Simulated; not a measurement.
Results at the PBE0-D4/def2-TZVP geometry: HOMO–LUMO gap (B3LYP/def2-TZVPP) 6.32 eV; LUMO energy (PBE/def2-TZVPP) -1.98 eV; LUMO energy (ωB97M-V/def2-TZVPP) 1.09 eV.

Each molecule was computed in one conformer, which needn't be the lowest.

Q: Which molecule gave them?
A. `CN1CB[SiH2]1`
B. `C=C([SiH3])BN`
C. `NB(O)C=O`
D. `CC([SiH3])CO`

A: B. The others give `CC([SiH3])CO`: 8.09, -0.15, 2.19; `NB(O)C=O`: 4.97, -2.55, 0.83; `CN1CB[SiH2]1`: 3.90, -2.94, 0.04.

B3LYP here is the variant with VWN-RPA as its local correlation; programs differ in this.

Wall-clock times of runs on species here: PBE0-D4/def2-TZVP vibrational analysis (2 runs), 2.1 to 3.3 min each. They ran on 4 threads of Arm Neoverse V1 (where recorded). Some shared hosts; development build.
